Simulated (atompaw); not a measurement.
# Building the PAW (atompaw) potential for Pu (Z = 94) (PBE, scalar-relativistic).

atompaw 4.2.0.5 was run on this input:

```
Pu 94
GGA-PBE scalarrelativistic loggrid 2001 logderivrange -6 5 276
7 7 6 5 0 0
7 1 0
6 2 0
5 3 6
0 0 0
c
c
c
c
c
v
v
c
c
c
c
v
v
c
c
c
v
c
v
3
3.00 2.35 2.90 2.25
n
n
y
2.95
n
y
0.7
n
modrrkj vanderbiltortho sinc
bessel
2.65
3.00
3.00
3.00
3.00
3.00
1.15
1.15
PWSCFOUT
UPFDX 0.0125d0 UPFXMIN -7.d0 UPFZMESH 94.d0
END
```

Command:

```bash
atompaw < Pu.input > Pu.log
```

Output (summary file):

```
Completed calculations for Pu (AE)

 Exchange-correlation type: GGA, Perdew-Burke-Ernzerhof

 Radial integration grid is logarithmic
 r0 =   7.3908065E-05 h =   6.9473581E-03   n =      2001 rmax =   8.0000000E+01

 Scalar relativistic calculation

 AEatom converged in  37 iterations
   nz     =  94.00
   delta  =       1.484739355274E-15

 All Electron Orbital energies:
  n  l      occupancy      energy
  1  0      2.0000000E+00 -8.9970028E+03
  2  0      2.0000000E+00 -1.6959972E+03
  3  0      2.0000000E+00 -4.3108648E+02
  4  0      2.0000000E+00 -1.1114489E+02
  5  0      2.0000000E+00 -2.4795206E+01
  6  0      2.0000000E+00 -3.6025233E+00
  7  0      2.0000000E+00 -2.8313314E-01
  2  1      6.0000000E+00 -1.3967792E+03
  3  1      6.0000000E+00 -3.4852455E+02
  4  1      6.0000000E+00 -8.4220482E+01
  5  1      6.0000000E+00 -1.6390272E+01
  6  1      6.0000000E+00 -1.6449949E+00
  7  1      0.0000000E+00 -7.0729468E-02
  3  2      1.0000000E+01 -2.7961356E+02
  4  2      1.0000000E+01 -5.8051015E+01
  5  2      1.0000000E+01 -7.7888959E+00
  6  2      0.0000000E+00 -9.6743864E-02
  4  3      1.4000000E+01 -3.0610205E+01
  5  3      6.0000000E+00 -1.4496073E-01

 Total energy
   Total                    :   -59142.10197689065535

 ---
 Completed calculations for Pu (SC)

 Exchange-correlation type: GGA, Perdew-Burke-Ernzerhof

 Radial integration grid is logarithmic
 r0 =   7.3908065E-05 h =   6.9473581E-03   n =      2001 rmax =   8.0000000E+01

 Scalar relativistic calculation

 SCatom converged in   4 iterations
   nz     =  94.00
   delta  =       9.939322448470E-16

 Valence Electron Orbital energies:
  n  l      occupancy      energy
   6  0      2.0000000E+00 -3.6025233E+00
   7  0      2.0000000E+00 -2.8313314E-01
   6  1      6.0000000E+00 -1.6449949E+00
   7  1      0.0000000E+00 -7.0729468E-02
   6  2      0.0000000E+00 -9.6743864E-02
   5  3      6.0000000E+00 -1.4496073E-01

 Total energy
   Total                    :   -59142.10197692868678
   Valence                  :    -1099.50775186284250

 PAW parameters:
       lmax =            3
         rc =    3.0127401460094938
        irc =         1529
   rc_shape =    2.3624181313475194
    rc_vloc =    2.9098814880982644
    rc_core =    2.2502755171260782
   Vloc: truncated form - Vps(r)=A.sin(qr)/r for r<rc
   Projector type: modified RKKJ projectors + Vanderbilt ortho.
   Sinc^2 compensation charge shape zeroed at   2.3624E+00

 Number of basis functions     8
 No.   n  nodes  l      Energy         Cp coeff         Occ
  1    6    5    0   -0.3602523E+01  0.1211807E+01  0.2000000E+01
  2    7    6    0   -0.2831331E+00  0.3860991E+02  0.2000000E+01
  3    6    4    1   -0.1644995E+01  0.3755331E+01  0.6000000E+01
  4    7    5    1   -0.7072947E-01  0.1005897E+03  0.0000000E+00
  5    6    3    2   -0.9674386E-01  0.1599086E+02  0.0000000E+00
  6  999    4    2    0.2950000E+01  0.4948673E+01  0.0000000E+00
  7    5    1    3   -0.1449607E+00  0.1210779E+00  0.6000000E+01
  8  999    2    3    0.7000000E+00  0.1550108E-01  0.0000000E+00

 Eigenvalues of overlap operator (in the basis of projectors):
    1        1.56640054E-02
    2        1.17269189E+00
    3        2.01454257E+00
    4        2.39913966E+00
    5        2.62999712E+00
    6        4.71434571E+00
    7        8.66239876E+00
    8        7.96528344E+01

 Orbital leakage outside PAW augmentation regions
   orb  is_core?  %out_of_sphere
   1 0    T           0.00
   2 0    T           0.00
   3 0    T           0.00
   4 0    T           0.00
   5 0    T           0.00
   6 0    F           0.38
   7 0    F          78.17
   2 1    T           0.00
   3 1    T           0.00
   4 1    T          -0.00
   5 1    T           0.00
   6 1    F           3.91
   7 1    F          96.15
   3 2    T           0.00
   4 2    T          -0.00
   5 2    T           0.00
   6 2    F          57.42
   4 3    T           0.00
   5 3    F           4.59

 Summary of PAW energies
   Total valence energy     :  -1099.50775487522719
   Smooth energy            :     99.08818558657450
   One center               :  -1198.59594046180177
   Smooth kinetic           :     68.93658837297332
   Vloc energy              :     30.76788222847107
   Smooth exch-corr         :    -12.49765074594433
   One-center xc            :   -969.22490081956471
```

The run took about 24 s on one core of a shared server CPU.
